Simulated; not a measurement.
Values are calculated unless marked as measured or tabulated.
All-electron atom: the germanium ion Ge6+ in [Ar] 3d(3/2: 4, 5/2: 3) 4s1 (not the ground configuration). Level of theory: Dirac Kohn-Sham, BLYP, spin-unpolarised, spherical densities, finite nucleus; Fermi nuclear charge, rms radius 4.0742 fm (a radial shooting solver on a logarithmic mesh with Libxc functionals).

X-ray form factor f0, the Fourier transform of the density (f0(0) = 26):

sin(theta)/lambda (1/angstrom),f0 (electrons)
0.05,25.818
0.1,25.292
0.15,24.471
0.2,23.425
0.25,22.228
0.3,20.947
0.4,18.333
0.5,15.853
0.6,13.644
0.8,10.238
1,8.113
1.25,6.649
1.5,5.789
2,4.469

Run time: the run behind this took 0.08 s of wall time on one thread (processor not recorded).
